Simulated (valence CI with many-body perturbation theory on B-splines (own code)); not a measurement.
## Ds XCVIII: key properties

Computed by valence CI with perturbative core correlation (CI+MBPT): three valence electrons over a frozen Dirac-Fock core [Ne], radial functions for each j: 11 s, 11 p, 9 d, 7 f, 5 g, 2 h, 1 i, with the one-electron correlation potential Σ1 (screened to all orders), the two-electron term Σ2, the three-electron term Σ3, Breit, model QED; selected single and double excitations, second order for the rest (own B-spline code, finite nucleus).

The last digits are not significant, and no measured levels were compared; by estimate large intervals hold to a few tenths of a per cent, small ones and those within an open d or f shell to about a per cent.

Levels are named by their leading jj configuration (3d3/2^4 stands for four electrons in 3d with j = 3/2), which in mixed levels can hold well under half, so a name can repeat and another be missing.

Rates and lifetimes use the calculated energies. Strong lines usually hold to 10 to 20 %, long lifetimes can be off by a factor of two.

Q: What is the ground level?

A: (3s^2 3p1/2) J=1/2, composition 100 % 3s2.3p 2P°, g = 0.615.

Q: What is the ionisation energy?

A: 18634 eV; NIST lists 18600 ± 400 eV (theoretical).

Q: What are the static dipole polarisabilities of the lowest levels?

A: (3s^2 3p1/2) J=1/2 0.000298 bohr³, of which the core gives 6.79e-06.

Q: Where does the other parity begin?

A: At (3s 3p1/2^2) J=1/2, 322.7 eV.

Q: Among levels below 7271.2 eV, which E1 lines absorb most strongly from the ground level?

A: to (3s^2 3d3/2) J=3/2 at 0.3957 nm, f = 1.09; to (3s 3p1/2 3p3/2) J=1/2 at 0.4026 nm, f = 0.386; to (3s 3p1/2 3p3/2) J=3/2 at 0.4063 nm, f = 0.0860.

Timing: the calculation behind this needed 83 s of wall time on one thread of Arm Neoverse V2. The host was shared with other jobs, which can slow a run.
